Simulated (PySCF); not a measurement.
A PySCF script (with the pyscf-properties extension) for the NMR shieldings of `[GeH2]([S]CCC#C)[PH2]`, C$_{4}$H$_{9}$GePS, on a GFN2-xTB geometry:

```python
import basis_set_exchange as bse
import numpy as np
from pyscf import gto, dft
from pyscf.prop import nmr

atoms = """
C    -3.524508    1.305510   -0.456971
C    -2.827523    0.342796   -0.319045
C    -1.945677   -0.796664   -0.166390
C    -0.493158   -0.337081   -0.147154
S     0.613512   -1.806152   -0.064624
Ge    2.553847   -0.767327    0.191995
P     2.286413    1.167359    1.441686
H    -4.155184    2.135653   -0.572945
H    -2.098456   -1.489765   -0.998739
H    -2.178979   -1.323340    0.762861
H    -0.260834    0.222025   -1.054453
H    -0.300995    0.289267    0.728609
H     3.185816   -0.530267   -1.181430
H     3.471571   -1.774608    0.853764
H     2.022011    1.931914    0.310782
H     3.644546    1.439624    1.378737
"""
names = dict.fromkeys(["C", "S", "Ge", "P", "H"], "pcSseg-1")
basis = {el: gto.basis.parse(bse.get_basis(n, elements=[el], fmt="nwchem")) for el, n in names.items()}
mol = gto.M(atom=atoms, basis=basis, charge=0, verbose=0)
mf = dft.RKS(mol, xc="PBE0")
mf.grids.level = 2
mf.grids.alignment = dft.numint.BLKSIZE   # the property module wants whole blocks of grid points
mf.conv_tol = 1e-9
mf.kernel()

calc = nmr.RKS(mf)   # GIAO
C = mf.mo_coeff
Co = C[:, mf.mo_occ > 0]
resp = mf.gen_response(singlet=True, hermi=2)
def vind(x):   # induced exchange potential for any number of trial vectors
    d = np.einsum("pi,xij,qj->xpq", C, 2 * x.reshape(-1, C.shape[1], Co.shape[1]), Co, optimize=True)
    return np.einsum("xpq,pi,qj->xij", resp(d - d.transpose(0, 2, 1)), C, Co, optimize=True).ravel()
mo1, _ = nmr.rhf.solve_mo1(calc, with_cphf=vind)
sigma = calc.kernel(mo1)
for i, s in enumerate(sigma):   # ppm
    w = np.linalg.eigvalsh((s + s.T) / 2)
    print("%2d %-2s iso %8.1f  s11 %8.1f  s22 %8.1f  s33 %8.1f" % (i, mol.atom_pure_symbol(i), w.mean(), *w))
```

Problem. Give the expected output.

Solution. 
```
 0 C  iso    110.4  s11     38.9  s22     39.8  s33    252.5
 1 C  iso    100.2  s11     -1.7  s22      5.3  s33    296.9
 2 C  iso    164.0  s11    146.0  s22    161.7  s33    184.3
 3 C  iso    151.8  s11    127.9  s22    154.8  s33    172.7
 4 S  iso    654.8  s11    539.2  s22    593.3  s33    831.9
 5 Ge iso   1417.0  s11   1252.9  s22   1416.7  s33   1581.5
 6 P  iso    613.6  s11    570.3  s22    604.8  s33    665.6
 7 H  iso     30.3  s11     24.9  s22     25.1  s33     40.8
 8 H  iso     29.2  s11     23.1  s22     30.2  s33     34.4
 9 H  iso     29.2  s11     23.6  s22     29.8  s33     34.1
10 H  iso     29.2  s11     23.3  s22     29.7  s33     34.5
11 H  iso     29.3  s11     21.5  s22     32.5  s33     33.7
12 H  iso     26.0  s11     18.5  s22     21.4  s33     38.2
13 H  iso     26.8  s11     19.7  s22     21.7  s33     38.9
14 H  iso     30.2  s11     24.4  s22     28.3  s33     38.0
15 H  iso     30.4  s11     24.6  s22     26.6  s33     40.0
```

These numbers come from an equivalent density-fitted implementation of the same equations, which agrees with the script to about 0.01 ppm for H and up to a few tenths of a ppm for heavy atoms, so last digits may differ.

Relativistic effects, spin–orbit coupling among them, are left out; they matter for Ge and for the light atoms bonded to it.

Size and cost of the density-fitted run: 202 basis functions, 54 s wall time on 1 thread of an Intel Xeon Platinum 8259CL, shared host; peak memory 0.89 GiB.
